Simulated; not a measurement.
Program: an electronic-structure code.

Input:

```yaml
crystal:
  periodic: [false, false, false]
  atoms:
    - { symbol: B, position_ang: [-0.036348, 0.001924, -0.006067] }
    - { symbol: Cl, position_ang: [0.006037, -0.001871, 1.801042] }
    - { symbol: F, position_ang: [1.179481, -0.002155, -0.620823] }
    - { symbol: C, position_ang: [-1.366525, 0.003253, -0.79439] }
    - { symbol: H, position_ang: [-1.947015, -0.898972, -0.566813] }
    - { symbol: H, position_ang: [-1.995756, 0.849189, -0.495564] }
    - { symbol: H, position_ang: [-1.201875, 0.048632, -1.873085] }
basis:
  gaussian: { orbitals: "6-31G" }
hamiltonian:
  xc: r2scanh
md:
  timestep: 1.0
  n_steps: 25
  ensemble: nvt_langevin
  initial_velocities: maxwell_boltzmann
  seed: 375317
```

Run as:

```bash
$ dft run input.yaml --threads 1 --pin off --max-ram 2048MiB --backend cpu --events-out ev --progress --plain --runs-dir out
```

**Question.** What does the program answer?

**Answer.** The program refused the input.

```
Error: invalid value for `md.temperature`: is required — the nvt_* ensembles, npt_langevin and the maxwell_boltzmann velocity draw need a target temperature in K
```

Run time: the r2SCANh/6-31G dynamics run behind this (7 atoms in its input) lasted 0.04 s of wall time on one thread of AMD EPYC 7R43 (Zen 3). The host was shared, and the program was a development build.
